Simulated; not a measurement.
Correlation energies from several functionals, in hartree. Species: Fr+ [Rn]; Eu+ [Xe] 4f7 6s1. Calculated with a radial shooting solver on a logarithmic mesh with Libxc functionals: non-relativistic Kohn-Sham, r2SCAN, spin-polarised, spherical densities, point nucleus; meta-GGA in the generalised Kohn-Sham scheme. Every spin shell is full or empty, so the densities are truly spherical. Functionals are evaluated on that one density, not self-consistently.

| functional | Fr+ | Eu+ |
|---|---|---|
| PW92 | -9.0605 | -6.1349 |
| Wigner | -4.6570 | -3.2306 |
| Chachiyo | -8.9640 | -6.0523 |
| P86 | -6.0261 | -3.9545 |
| AM05 | -8.5490 | -5.7470 |
| TPSS | -5.3611 | -3.5003 |
| SCAN | -5.3786 | -3.5370 |
| r2SCAN | -5.3989 | -3.5527 |
| B95 | -6.6685 | -4.3193 |

Cost: two timed runs behind this took 0.25 s of wall time each, on one thread (processor not recorded).
